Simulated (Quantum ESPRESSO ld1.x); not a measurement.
Bk8+, 89 electrons, occupied as [Hg] 5f6 6p3. Method: Dirac Kohn-Sham, PBEsol, spin-unpolarised, spherical densities, point nucleus; open shells are shared between the two j in proportion to 2j + 1; computed with ld1.x of Quantum ESPRESSO 7.5.

Normalised radial functions P(r) = r R(r) (large component), r in bohr:

r,6s1/2,6p3/2,7s1/2
0.001278,0.1008,0.0028,0.0562
0.001732,0.1177,0.0048,0.0656
0.002347,0.1341,0.0082,0.0747
0.003181,0.1477,0.0139,0.0823
0.00431,0.1543,0.0231,0.0860
0.005795,0.1487,0.0373,0.0828
0.007854,0.1233,0.0592,0.0687
0.01064,0.0709,0.0904,0.0395
0.01443,-0.0110,0.1303,-0.0062
0.01955,-0.1126,0.1727,-0.0628
0.0265,-0.2023,0.2010,-0.1127
0.03562,-0.2249,0.1868,-0.1252
0.04828,-0.1251,0.0974,-0.0694
0.06543,0.0954,-0.0704,0.0536
0.08868,0.2983,-0.2400,0.1663
0.1202,0.2481,-0.2514,0.1370
0.1616,-0.1107,-0.0099,-0.0641
0.219,-0.4347,0.3225,-0.2416
0.2968,-0.1985,0.3184,-0.1008
0.4022,0.4395,-0.1577,0.2539
0.5451,0.5743,-0.5581,0.2894
0.7329,-0.1508,-0.2686,-0.1591
0.9933,-0.9699,0.5213,-0.5065
1.346,-1.0314,0.9953,-0.1391
1.824,-0.5365,0.7858,0.5910
2.473,-0.1381,0.3174,0.8076
3.324,-0.0164,0.0638,0.4378
4.505,-0.0006,0.0047,0.0959
6.106,0.0000,0.0001,0.0072

6s1/2: eigenvalue -159.48 eV, 5 radial nodes at r = 0.0139, 0.0581, 0.150, 0.327, 0.699 bohr, <r> = 1.24 bohr, 90 % of the charge inside 1.74 bohr. 6p3/2: eigenvalue -118.31 eV, 4 radial nodes at r = 0.0583, 0.163, 0.370, 0.818 bohr, <r> = 1.50 bohr, 90 % of the charge inside 2.10 bohr. 7s1/2 (empty): eigenvalue -74.763 eV, 6 radial nodes at r = 0.0139, 0.0580, 0.149, 0.324, 0.671, 1.43 bohr, <r> = 2.34 bohr, 90 % of the charge inside 3.23 bohr.

The calculation behind this took 1.6 s of wall time on one thread (processor not recorded).
